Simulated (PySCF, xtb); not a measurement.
Al(H)3(NH3) (AlH₆N), SMILES N.[AlH3] (of its parts, which are bonded in the computed structure), neutral, multiplicity 1.

xtb with GFN2-xTB at its own geometry gives an orbital gap of 6.15 eV and a dipole moment of 5.60 D.

The structure is a stationary point at PBE0-D3(BJ)/def2-TZVP.

Task: What does PySCF with M06-2X/def2-TZVPD give? (Estimate from the structure and the level; the computed values follow.)

Result: gap 8.14 eV (levels -8.57 and -0.43 eV), dipole 5.36 D.
